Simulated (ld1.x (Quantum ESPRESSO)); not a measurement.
Transferability test, TM potential for Fr

ld1.x (Quantum ESPRESSO) 7.5 input, shortened:

```
&input
   title='Fr', zed=87., rel=1, dft='PBE', iswitch=3,
   config='[Rn] 6d0 7s0.5 7p0.5'
 /
 &inputp
   pseudotype=2, tm=.true., lloc=2,
   nlcc=.true., rcore=1.30
 /
3
6S  1  0   2.00   0.00  2.40  2.40  0.0
6P  2  1   6.00   0.00  2.05  2.05  0.0
6D  3  2   0.00   0.00  4.20  4.20  0.0
 &test
   configts(1)='6s2 6p6 6d0 7s0.5 7p0.5'
 /
```

Occupied shells without a wave of their own: 7p, 7s. They enter only through the test configuration that unscreens the potential, and ld1.x also counts them in the model core charge.

Energies are relative to the spin-unpolarised reference configuration 6s2 6p6 6d0 7s0.5 7p0.5; without spin polarisation the order of configurations can differ from experiment. The frozen-core shift is the all-electron ΔE with the core orbitals held at their reference shape minus the fully relaxed ΔE.

ld1.x takes every shell without a wave as core, so the model core holds the 7p, 7s electrons as well and exchange and correlation see them twice. This cancels in the reference configuration, but the file is broken for other ones, and its errors say nothing about a proper core correction.

```tsv
valence configuration	charge	ΔE all-electron (eV)	error AE − PS (meV)	frozen-core shift (meV)
6s2 6p6 6d0 7s1 7p0	0	-0.792	+98	+0.1
6s2 6p6 6d0 7s0 7p0	+1	3.244	-306	+0.2
6s2 6p6 6d0 7s0.5 7p0	+0.5	0.742	-50	+0.1
6s1 6p6 6d0 7s1 7p0	+1	32.516	+299	+56
6s2 6p6 6d0.5 7s0.5 7p0	0	0.175	-5.3	+0.9
6s2 6p6 6d1 7s0 7p0	0	1.134	-131	+1.5
6s2 6p5 6d0 7s1 7p0	+1	15.484	+250	+17
```

Levels in the configuration 6s2 6p6 6d0.5 7s0.5 7p0:

| level | all-electron (eV) | pseudo (eV) |
| --- | --- | --- |
| 6s | -28.792 | -28.843 |
| 6p | -12.543 | -12.585 |
| 6d | -0.438 | -0.486 |
| 7s | -2.368 | -2.647 |

The calculation behind this took 3.5 s on one thread (processor not recorded).
